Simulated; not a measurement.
Starting geometry of a relaxation: CH6Cl2Si2 (intended: SMILES C[Si]([SiH3])(Cl)Cl), H6 moved onto Si3.

```xyz
11

C     -1.9173    -0.7196    -0.1317
Si    -0.6406     0.6414    -0.1583
Si     1.3482    -0.1984     0.4095
Cl    -1.1813     2.1344     1.2058
Cl    -0.5283     1.4577    -2.0826
H      1.1798     0.4933    -0.8766
H     -1.6288    -1.5108    -0.8538
H     -1.9747    -1.1524     0.8881
H      2.3538     0.8740     0.3885
H      1.7240    -1.2475    -0.5496
H      1.2653    -0.7721     1.7607
```
Charge 0, spin multiplicity 1.

Question: What does the optimisation end at, by B3LYP (VWN5)/def2-TZVP, restricted as run?

Answer: After 41 energy evaluations the energy has fallen by 73.5 kcal/mol and it ends as separated CH2Cl2Si + H4Si (closest contact H7···H10 3.6 Å), SMILES C=[Si](Cl)Cl.[SiH4]. Against the start: No longer counted as bonds: Si2–Si3 (2.23 → 4.95 Å). The end point (Cs): very flat minimum (lowest mode 9 cm⁻¹; its symmetry is not resolved).

Final geometry:
```xyz
11

C     -1.7778    -0.6271    -0.1764
Si    -2.1787     0.9450    -0.6391
Si     2.4276    -0.4138     0.5543
Cl    -2.7443     2.4177     0.6412
Cl    -2.1530     1.6286    -2.5522
H      2.0754     0.9610     0.1317
H     -1.4875    -1.3674    -0.9088
H     -1.8153    -0.9299     0.8607
H      3.8805    -0.4785     0.8409
H      2.1006    -1.3676    -0.5295
H      1.6724    -0.7681     1.7773
```

Another start of this set ends 55.3 kcal/mol lower at this level (the intended structure, SMILES C[Si]([SiH3])(Cl)Cl; Cs). Distances between the pieces and their soft modes are only loosely converged. Bonds are judged by distance (1.2 times the sum of covalent radii, 1.32 for bridging hydrogen, 1.5 where pieces are held stiffly; atoms across a flat four-ring of two O, N, S or halogen bridges, and doubly bridged s-block atoms, are not joined).
